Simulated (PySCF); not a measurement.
The aim was a calculation of hexachlorodisiloxane (Cl₆OSi₂), singlet, at a GFN2-xTB geometry with R2SCAN/STO-3G run with PySCF.

PySCF was given this input:
```python
from pyscf import gto, scf, dft

mol = gto.M(
    atom='''
Cl    2.251618    0.115588   -1.777728
Si    1.565282    0.367784    0.079931
Cl    2.564359   -0.722954    1.417208
Cl    1.478914    2.297908    0.587097
O     0.049417   -0.209575    0.101454
Si   -1.550659   -0.429797   -0.049911
Cl   -2.087614    0.283562   -1.836766
Cl   -2.414397    0.574750    1.443541
Cl   -1.828177   -2.399161    0.094182
''',
    basis='sto-3g',
    charge=0,
    spin=0,
    verbose=4,
)

mf = dft.RKS(mol)
mf0 = mf
mf = mf0.density_fit(auxbasis='def2-universal-jkfit')
mf0.xc = 'r2scan'
mf.kernel()
mf.analyze()
```

What the program printed (banner, timings and long lists left out):

```
PySCF version 2.14.0

[INPUT] verbose = 4
[INPUT] num. atoms = 9
[INPUT] num. electrons = 138
[INPUT] charge = 0
[INPUT] spin (= nelec alpha-beta = 2S) = 0
[INPUT] symmetry False subgroup None
[INPUT] Mole.unit = angstrom
[INPUT] Symbol           X                Y                Z      unit          X                Y                Z       unit  Magmom
[...]
nuclear repulsion = 1360.86563552827
number of shells = 43
number of NR pGTOs = 231
number of NR cGTOs = 77
basis = sto-3g
ecp = {}

******** <class 'pyscf.df.df_jk.DFRKS'> ********
method = DFRKS
initial guess = minao
damping factor = 0
level_shift factor = 0
DIIS = <class 'pyscf.scf.diis.CDIIS'>
diis_start_cycle = 1
diis_space = 8
diis_damp = 0
SCF conv_tol = 1e-09
SCF conv_tol_grad = None
SCF max_cycles = 50
direct_scf = False
XC library pyscf.dft.libxc version 7.1.2
    S. Lehtola, C. Steigemann, M. J. T. Oliveira, and M. A. L. Marques,  SoftwareX 7, 1–5 (2018)
XC functionals = LDA,VWN
    P. A. M. Dirac,  Math. Proc. Cambridge Philos. Soc. 26, 376 (1930)
    F. Bloch,  Z. Phys. 57, 545 (1929)
    S. H. Vosko, L. Wilk, and M. Nusair,  Can. J. Phys. 58, 1200 (1980)
radial grids:
    Treutler-Ahlrichs [JCP 102, 346 (1995); DOI:10.1063/1.469408] (M4) radial grids

becke partition: Becke, JCP 88, 2547 (1988); DOI:10.1063/1.454033
pruning grids: <function nwchem_prune>
grids dens level: 3
symmetrized grids: False
atomic radii adjust function: <function treutler_atomic_radii_adjust>
small_rho_cutoff = 0
Set gradient conv threshold to 3.16228e-05
Initial guess from minao.
tot grids = 165728
init E= -3365.51486715901
[...]
cycle= 1 E= -3365.54463357661  delta_E= -0.0298  |g|= 0.959  |ddm|= 4.21
[...]
cycle= 2 E= -3364.82559839141  delta_E= 0.719  |g|= 2.02  |ddm|= 4.54
[...]
cycle= 3 E= -3365.82800476843  delta_E=   -1  |g|= 0.453  |ddm|= 3.05
[...]
cycle= 4 E= -3365.90053201058  delta_E= -0.0725  |g|= 0.129  |ddm|= 1.09
[...]
cycle= 5 E= -3365.90579646658  delta_E= -0.00526  |g|= 0.00756  |ddm|= 0.211
[...]
cycle= 6 E= -3365.90581684054  delta_E= -2.04e-05  |g|= 0.00165  |ddm|= 0.0177
[...]
cycle= 7 E= -3365.90581843856  delta_E= -1.6e-06  |g|= 0.000199  |ddm|= 0.00559
[...]
cycle= 8 E= -3365.90581845862  delta_E= -2.01e-08  |g|= 1.05e-05  |ddm|= 0.000553
[...]
cycle= 9 E= -3365.90581845868  delta_E= -6.64e-11  |g|= 3.78e-06  |ddm|= 4.26e-05
[...]
Extra cycle  E= -3365.90581845867  delta_E= 1.27e-11  |g|= 3.78e-06  |ddm|= 2.44e-05
converged SCF energy = -3365.90581845867
**** SCF Summaries ****
Total Energy =                       -3365.905818458671547
Nuclear Repulsion Energy =            1360.865635528273287
One-electron Energy =                -7388.718976917575674
Two-electron Energy =                 2661.947522930630385
Two-electron Coulomb Energy =         2869.805471778972333
DFT Exchange-Correlation Energy =     -207.857948848341834
HOMO-LUMO gap [eV] =                     5.908313988942865
**** MO energy ****
[...]
 ** Mulliken pop on meta-lowdin orthogonal AOs  **
 ** Mulliken pop  **
 ** Mulliken atomic charges  **
charge of    0Cl =     -0.19434
charge of    1Si =      0.74891
charge of    2Cl =     -0.19086
charge of    3Cl =     -0.19634
charge of    4O =     -0.33474
charge of    5Si =      0.74891
charge of    6Cl =     -0.19634
charge of    7Cl =     -0.19434
charge of    8Cl =     -0.19086
Dipole moment(X, Y, Z, Debye):  0.03037, -0.12877,  0.06234
```

Task: Find the mistake and give the fix.

Result: xc was set on the first object after density_fit() had made a second one. The run ends without an error, but with the wrong result: -3365.90582 Eh against -3377.82621 Eh for the correct input (11.92 Eh). Signs: functional in use LDA,VWN in place of r2scan. Mend: set xc ahead of density_fit(), or on the object that is run. The correct input behind the energy quoted here sets xc on the object that is run and also leaves out density fitting:
```diff
 mf = dft.RKS(mol)
-mf0 = mf
-mf = mf0.density_fit(auxbasis='def2-universal-jkfit')
-mf0.xc = 'r2scan'
+mf.xc = 'r2scan'
 mf.kernel()
```
